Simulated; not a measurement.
Calculated with an electronic-structure code (gas phase, PBE0-D4/def2-TZVP geometries, no zero-point term in ΔE). CBS: MP2 limit from def2 TZ/QZ plus the TZ coupled-cluster correction, frozen cores. This one scheme is used for every species. Functionals use def2-TZVPP. B3LYP here is the variant with VWN-RPA as its local correlation; programs differ in this. One conformer a species, not always the lowest.

Reaction (ligand exchange at the Si–S bond): `CS[SiH](F)S` + NH₃ → `CS[SiH](N)F` + H₂S

`CS[SiH](F)S`:

Z-matrix (Å, degrees):
```
C
S 1 1.819
H 1 1.089 2 110.6
H 1 1.089 2 106.2 3 118.5
H 1 1.088 2 111.1 3 -122.7
Si 2 2.100 1 101.3 3 67.2
S 6 2.125 2 109.1 1 56.7
F 6 1.599 2 113.1 1 -62.2
H 6 1.477 2 106.8 1 -179.8
H 7 1.345 6 93.8 2 -160.7
```

NH₃:

```xyz
4

N    -0.037    0.147    0.237
H     0.829   -0.376    0.252
H    -0.785   -0.519    0.088
H    -0.008    0.748   -0.578
```

`CS[SiH](N)F`:

```xyz
11

C    -0.599   -1.845   -0.913
S    -0.418   -0.072   -1.271
Si    0.522    0.595    0.498
N     0.274    2.264    0.567
F    -0.116   -0.245    1.709
H     0.372   -2.337   -0.866
H    -1.170   -2.271   -1.738
H    -1.141   -2.000    0.018
H     1.975    0.335    0.595
H     0.913    2.884    1.036
H    -0.613    2.692    0.364
```

H₂S:

Cartesian coordinates in Å:
```
S 0.207 -0.402 0.424
H 0.601 -0.074 -0.815
H -0.808 0.475 0.391
```

Q: Is it downhill or uphill in electronic energy at CCSD(T)/CBS, and by how much? (An estimate is asked.)

A: The calculation gave: Downhill: ΔE = -6.0 kJ/mol.

Q: What do these levels give: r2SCAN-D4, PBE, r2SCAN, B3LYP, SCS-MP2/def2-TZVPP, SCS-MP2/def2-QZVPP? (An estimate is asked.)

A: The calculation gave: r2SCAN-D4 -3.8, PBE 0.8, r2SCAN -4.4, B3LYP -11.3, SCS-MP2/def2-TZVPP -9.3, SCS-MP2/def2-QZVPP -8.1 kJ/mol.

Largest T1 diagnostic among the species: 0.011.

In def2-TZVPP, CCSD(T) changes the Hartree–Fock value by +12.0 kJ/mol (the triples alone add +3.2 kJ/mol) and MP2 changes it by +15.5 kJ/mol. From PBE to PBE0 (25 % exact exchange), in def2-TZVPP and without D4, ΔE moves by −3.6 kJ/mol. The D4 term adds +4.2 kJ/mol with B3LYP and +2.3 kJ/mol with PBE0; it sums over pairs of atoms, weighted by their polarisabilities, and B3LYP, whose exchange is more repulsive, gets the larger term.

Wall-clock times of runs on species here (3 to 11 atoms): PBE0-D4/def2-TZVPP single point (4 runs), 0.25 to 4.1 s each on 2 to 4 threads; r2SCAN-D4/def2-TZVPP single point (4 runs), 0.45 to 6.5 s each on 2 to 4 threads; PBE0-D4/def2-TZVP vibrational analysis (3 runs), 2.9 s to 2.7 min each on 2 to 4 threads; PBE0-D4/def2-TZVP relaxation (4 runs), 0.6 to 59 s each on 2 to 4 threads; MP2/def2-QZVPP single point (2 runs), 24 s each on 4 threads; CCSD(T)/def2-TZVPP single point (4 runs), 0.3 s to 3.3 min each on 2 to 4 threads. They ran on various AMD EPYC and Arm Neoverse processors (where recorded). Some hosts were shared, so the times are rough. The program was a development build.
